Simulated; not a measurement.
The gradient vanishes at this geometry of TiH2.

```xyz
3

Ti    -0.0110    -0.0281    -0.5730
H      1.5319     0.0366     0.2560
H     -1.5209    -0.0085     0.3170
```
Charge 0, spin multiplicity 3.

### Question
Is this stationary point a minimum or a saddle point for r2SCANh/def2-TZVP, unrestricted? Give the evidence from the Hessian.

### Answer
Minimum. Modes (cm⁻¹): 582, 1596, 1609. No other multiplicity that converged ends lower. At this point <S²> = 2.03.
